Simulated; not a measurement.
Someone proposes this structure and relaxes it. Ge2Cl2, start arrangement: trans-bent.

```xyz
4

Ge     0.0000     0.0000    -1.2000
Ge     0.0000     0.0000     1.2000
Cl    -1.9314     0.0000    -2.3100
Cl     1.9314     0.0000     2.3100
```
Charge 0, spin multiplicity 1.

Q: Does this structure survive relaxation with PBE0-D3(BJ)/def2-TZVP, restricted, and what comes out?

A: After 4 energy evaluations the energy has fallen by 9.74 kJ/mol and the network of the start is kept, and the end is a trans-bent chain Cl–Ge–Ge–Cl. The end point (C2h): not proven a minimum (small imaginary modes left: 35i cm⁻¹).

Final geometry:
Distances (Å): Ge1–Ge2 2.320, Ge1–Cl3 2.154, Ge2–Cl4 2.154; angles (°): Ge2–Ge1–Cl3 120.3, Ge1–Ge2–Cl4 120.3.

Another start of this set ends 129.6 kJ/mol lower at this level (three-dimensional, 5 bonds (2 Cl with 2 neighbours, 2 Ge with 3 neighbours); C2v). The multiplicity was held at 1; other spin states were not compared, and one may lie lower. Bonds are judged by distance (1.2 times the sum of covalent radii, 1.32 for bridging hydrogen, 1.5 where pieces are held stiffly; atoms across a flat four-ring of two O, N, S or halogen bridges, and doubly bridged s-block atoms, are not joined).
